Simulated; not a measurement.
Reactions of CH6BFGe, SMILES `B[CH](F)[GeH3]`.

Isolated molecules relaxed with PBE0-D4/def2-TZVP; ΔE leaves out vibrations. CCSD(T)/CBS is the MP2 limit (def2-TZVPP, def2-QZVPP) plus CCSD(T) − MP2 in def2-TZVPP, frozen cores. This one scheme is used for every species, atoms too. Open shells (•) are unrestricted, without spin–orbit coupling. Spin–orbit coupling would lower the free atoms: a little for B, C, F; clearly for Ge. Bonds to Br, Ge are less sure, by a few kJ/mol each and by 10 to 20 or more in all where they break to atoms, as the def2 sets lack core-valence functions. Scalar relativity is left out up to krypton. Each species was taken in one conformer, which may not be the lowest.

```csv
reaction,CCSD(T)/CBS(def2) (kJ/mol)
`B[CH](F)[GeH3]` + CH₄ → `BC(C)F` + GeH₄,32
`B[CH](F)[GeH3]` + `OCCO` → `BOCCO` + `F[CH2][GeH3]`,-118
`B[CH](F)[GeH3]` → B• + C• + F• + Ge• + 6 H•,3234
`B[CH](F)[GeH3]` + `CO[SiH2]N` → `BN[SiH2]OC` + `F[CH2][GeH3]`,-110
`B[CH](F)[GeH3]` + `O[Si](O)(O)O` → `BO[Si](O)(O)O` + `F[CH2][GeH3]`,?
`B[CH](F)[GeH3]` + HBr → `F[CH]([GeH3])Br` + BH₃,?
`B[CH](F)[GeH3]` + H₂O → `B[CH](O)[GeH3]` + H–F,-3
`B[CH](F)[GeH3]` + HCl → `B[CH](Cl)[GeH3]` + H–F,?
`B[CH](F)[GeH3]` + `BS` → `BS[CH](F)[GeH3]` + BH₃,67
`B[CH](F)[GeH3]` + `OB1CO1` → `BOB1CO1` + `F[CH2][GeH3]`,-95
```

Task: Fill in the missing values. (An estimate is asked.)

Result: The calculation gave: `B[CH](F)[GeH3]` + `O[Si](O)(O)O` → `BO[Si](O)(O)O` + `F[CH2][GeH3]`: -105.9 kJ/mol; `B[CH](F)[GeH3]` + HBr → `F[CH]([GeH3])Br` + BH₃: +77.1 kJ/mol; `B[CH](F)[GeH3]` + HCl → `B[CH](Cl)[GeH3]` + H–F: -43.2 kJ/mol.

Largest T1 diagnostic: 0.015, for `BS`.

Wall-clock times of runs on species here (2 to 13 atoms): PBE0-D4/def2-TZVPP single point (23 runs), 0.15 to 5 s each on 2 to 4 threads; CCSD(T)/def2-TZVPP single point (23 runs), 0.25 s to 5.6 min each on 2 to 4 threads, plus one NVIDIA H100 GPU for 3 of the runs. They ran on various AMD EPYC, Arm Neoverse and Intel Xeon processors (where recorded). Some hosts and some GPUs were shared with other jobs. The program was a development build.
